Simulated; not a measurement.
All-electron atom: the titanium ion Ti3+ in [Ar] 4p1 (not the ground configuration).

Method: Dirac Kohn-Sham, PBEsol, spin-unpolarised, spherical densities, point nucleus; open shells are shared between the two j in proportion to 2j + 1; computed with a radial shooting solver on a logarithmic mesh with Libxc functionals.

Energy parts (eV):
part                      energy
total                 -23136.920
kinetic                23362.823
electron-nucleus      -54284.530
Hartree                 8865.829
exchange-correlation   -1081.042

Orbitals (lengths in bohr, moments of r in powers of bohr; r(90%) holds 90 % of the orbital's charge):
| orbital | occ. | eigenvalue (eV) | <1/r> | <r> | <r^4> | r(90%) | small-component weight |
|---|---|---|---|---|---|---|---|
| 1s1/2 | 2 | -4904.839 | 21.78 | 0.06965 | 0.0001096 | 0.124 | 6.20e-03 |
| 2s1/2 | 2 | -580.6559 | 4.554 | 0.3251 | 0.02754 | 0.505 | 1.08e-03 |
| 2p1/2 | 2 | -492.0356 | 4.487 | 0.2883 | 0.02174 | 0.475 | 1.06e-03 |
| 2p3/2 | 4 | -486.2819 | 4.431 | 0.2910 | 0.02244 | 0.478 | 1.05e-03 |
| 3s1/2 | 2 | -103.1971 | 1.441 | 0.9783 | 1.902 | 1.45 | 2.37e-04 |
| 3p1/2 | 2 | -79.3273 | 1.333 | 1.028 | 2.537 | 1.56 | 2.09e-04 |
| 3p3/2 | 4 | -78.5983 | 1.322 | 1.035 | 2.602 | 1.57 | 2.07e-04 |
| 3d3/2 | 0 | -42.0372 | 1.076 | 1.172 | 5.733 | 1.91 | 1.43e-04 |
| 3d5/2 | 0 | -41.9640 | 1.074 | 1.174 | 5.768 | 1.91 | 1.42e-04 |
| 4s1/2 | 0 | -29.5575 | 0.5280 | 2.536 | 75.62 | 3.65 | 5.27e-05 |
| 4p1/2 | 0.333333 | -23.8440 | 0.4691 | 2.834 | 119.5 | 4.09 | 4.39e-05 |
| 4p3/2 | 0.666667 | -23.7321 | 0.4666 | 2.846 | 121.5 | 4.11 | 4.37e-05 |

The highest occupied level is 4p3/2 at -23.732 eV. The configuration is held as typed, so some empty levels lie below it. The density falls to 0.001 e/bohr^3 at r = 3.90 bohr.

Cost: the calculation behind this took 0.13 s on one thread (processor not recorded).
